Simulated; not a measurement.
Values are calculated unless marked as measured or tabulated.
Initial-state core-level shifts of the uranium ion U+ when its valence configuration changes from [Rn] 5f3 7s2. Code: a radial shooting solver on a logarithmic mesh with Libxc functionals. Model: Dirac Kohn-Sham, LDA (Slater exchange, Perdew-Wang correlation), spin-unpolarised, spherical densities, point nucleus; open shells fill j = l - 1/2 first. Shifts are changes of the shell-averaged eigenvalues in eV (positive: less bound).

valence           2s       3p       3d       4f
5f3 7s1 7p1   -0.948   -0.946   -0.946   -0.948
5f5           +9.177   +9.609   +9.595   +9.595
5f4 7s1       +5.392   +5.650   +5.642   +5.630
5f3 7p2       -1.863   -1.859   -1.860   -1.863
5f2 7s2 7p1   -7.459   -7.796   -7.787   -7.738
5f1 7s2 7p2  -15.677  -16.424  -16.404  -16.258
5f2 6d1 7s2   -4.740   -5.105   -5.087   -5.061
5f3 6d1 7s1   +1.475   +1.447   +1.454   +1.440
5f3 6d2       +2.804   +2.752   +2.764   +2.740

Run times: 10 timed runs behind this needed 0.25 to 0.3 s of wall time each (median 0.28 s), on one thread (processor not recorded).
